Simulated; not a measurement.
Cost and result up the ladder for (MeBe-mu-Me)2 (C4H12Be2) (18 atoms). Charge 0, multiplicity 1. Geometry: PBE-D4/def2-SVP.

```xyz
18

Be   -0.741   -0.626   -0.269
Be    0.660    0.745    0.193
C    -1.568   -2.115   -0.293
C     0.576   -0.098   -1.446
C     2.069    1.393    0.898
C    -1.036    0.763    0.908
H    -0.957   -2.952   -0.698
H    -2.476   -2.072   -0.939
H    -1.932   -2.435    0.708
H     0.981    0.888   -1.779
H     1.371   -0.844   -1.642
H    -0.241   -0.314   -2.178
H     2.905    0.656    0.897
H     2.462    2.274    0.337
H     1.942    1.728    1.951
H    -2.067    0.657    0.492
H    -0.843    1.863    0.879
H    -1.104    0.488    1.979
```

The program on 4 threads of AMD EPYC 9R45 on a shared host. Times are rough, and most runs start from the orbitals of an earlier one. PBE0-D4/def2-TZVP serves as the yardstick here, not as an exact answer. Differences are given only for rows in sets of like size (and for xTB, whose basis is part of the method), since another set adds its own error. Binding counts from free atoms at the same level (Be singlet, C triplet, H doublet; other spins of the atoms weren't run), without zero-point energy or a counterpoise term.

Correlated methods freeze 4 core orbitals. The rows differ in basis, and correlated rows in double-zeta sets carry the largest basis error.

Correlated methods converge slowly with the basis, most of all in double-zeta sets.

```
                         level  functions  wall time
               PBE-D4/def2-SVP        134     0.55 s
              PBE0-D4/def2-SVP        134     0.65 s
                 MP2/def2-TZVP        234      1.2 s
PBE-D4/def2-TZVP (with forces)        234      1.2 s
            BHLYP-D4/def2-TZVP        234      1.2 s
             PBE0-D4/def2-TZVP        234      1.4 s
           r2SCAN-D4/def2-TZVP        234      2.2 s
              B97M-V/def2-TZVP        234      3.1 s
              CCSD(T)/def2-SVP        134        6 s
```

Q: Estimate what each level gives for the binding energy per atom (eV).

A: 
```
                         level  binding energy per atom (eV)  difference from PBE0-D4/def2-TZVP (eV)
               PBE-D4/def2-SVP                          3.79                                       –
              PBE0-D4/def2-SVP                          3.76                                       –
                 MP2/def2-TZVP                          3.60                                   -0.14
PBE-D4/def2-TZVP (with forces)                          3.78                                    0.03
            BHLYP-D4/def2-TZVP                          3.66                                   -0.08
             PBE0-D4/def2-TZVP                          3.74                                    0.00
           r2SCAN-D4/def2-TZVP                          3.75                                    0.01
              B97M-V/def2-TZVP                          3.72                                   -0.02
              CCSD(T)/def2-SVP                          3.50                                       –
```
